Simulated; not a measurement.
Reactions of C3H9BrInN, SMILES `C[N](C)[In]([CH3])[Br]`.

Calculated with an electronic-structure code (gas phase, PBE0-D4/def2-TZVP geometries, no zero-point term in ΔE). CBS: MP2 limit from def2 TZ/QZ plus the TZ coupled-cluster correction, frozen cores. def2 core potentials past Kr. For Br, Cd, Ge, In, Nb outer-core shells are correlated without core-valence functions, which leaves a few kJ/mol of doubt a bond. Scalar relativity is left out up to krypton. One conformer a species, not always the lowest.

Task: Order these by ΔE at CCSD(T)/CBS, lowest first. (An estimate is asked.)
A. `C[N](C)[In]([CH3])[Br]` + `O[SiH2]O` → `[CH3][InH][Br]` + `CN(C)[SiH](O)O`
B. `C[N](C)[In]([CH3])[Br]` + `[NH]=[Nb]([OH])([OH])[F]` → `[CH3][In]([OH])[Br]` + `C[N](C)[Nb](=[NH])([OH])[F]`
C. `C[N](C)[In]([CH3])[Br]` + `[CH3][Ge]([NH2])([OH])[F]` → `C[O][Ge]([CH3])([NH2])[F]` + `C[N](C)[InH][Br]`
D. `C[N](C)[In]([CH3])[Br]` + `[OH][In]([OH])[OH]` → `C[O][In]([OH])[OH]` + `C[N](C)[InH][Br]`
E. `C[N](C)[In]([CH3])[Br]` + `[OH][Cd][Cl]` → `[CH3][In]([Cl])[Br]` + `C[N](C)[Cd][OH]`
F. `C[N](C)[In]([CH3])[Br]` + `C=CC(C)C` → `C[N](C)[InH][Br]` + `C=CC(C)CC`

Result: A (-11.9 kcal/mol), B (+1.8 kcal/mol), F (+7.4 kcal/mol), E (+10.3 kcal/mol), C (+21.3 kcal/mol), D (+23.5 kcal/mol).

Largest T1 diagnostic: 0.021, for `[NH]=[Nb]([OH])([OH])[F]`.

Wall-clock times of runs on species here: PBE0-D4/def2-TZVP vibrational analysis (9 runs), 23 s to 4.6 min each. They ran on 2 to 4 threads of various AMD EPYC and Arm Neoverse processors (where recorded), plus one NVIDIA H100 GPU for 2 of the runs. Some shared hosts and GPUs; development build.
